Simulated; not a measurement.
All-electron atom: No11+ in [Rn] 5f5. Method: Dirac Kohn-Sham, PBE, spin-unpolarised, spherical densities, finite nucleus; open shells fill j = l - 1/2 first; Fermi nuclear charge, rms radius 5.9 fm (estimated from 0.836 A^(1/3) + 0.57 fm); computed with a radial shooting solver on a logarithmic mesh with Libxc functionals.

Normalised radial functions P(r) = r R(r) (large component), r in bohr:

| r | 5f7/2 |
|---|---|
| 0.0005693 | 0.0000 |
| 0.0007593 | 0.0000 |
| 0.001005 | 0.0000 |
| 0.00134 | 0.0000 |
| 0.001787 | 0.0000 |
| 0.002365 | 0.0000 |
| 0.003154 | 0.0000 |
| 0.004207 | 0.0000 |
| 0.005566 | 0.0000 |
| 0.007423 | 0.0001 |
| 0.009901 | 0.0003 |
| 0.0131 | 0.0007 |
| 0.01747 | 0.0021 |
| 0.0233 | 0.0057 |
| 0.03083 | 0.0143 |
| 0.04113 | 0.0352 |
| 0.05485 | 0.0807 |
| 0.07258 | 0.1660 |
| 0.0968 | 0.3110 |
| 0.1291 | 0.5016 |
| 0.1708 | 0.6581 |
| 0.2278 | 0.6448 |
| 0.3039 | 0.3170 |
| 0.4053 | -0.2986 |
| 0.5363 | -0.9159 |
| 0.7153 | -1.2181 |
| 0.954 | -1.0556 |
| 1.262 | -0.6446 |
| 1.684 | -0.2572 |
| 2.245 | -0.0609 |
| 2.971 | -0.0076 |
| 3.963 | -0.0004 |

5f7/2 (empty): eigenvalue -201.62 eV, 1 radial node at r = 0.356 bohr, <r> = 0.841 bohr, 90 % of the charge inside 1.25 bohr.

Timing: the calculation behind this needed 0.19 s (wall time) on one thread (processor not recorded).
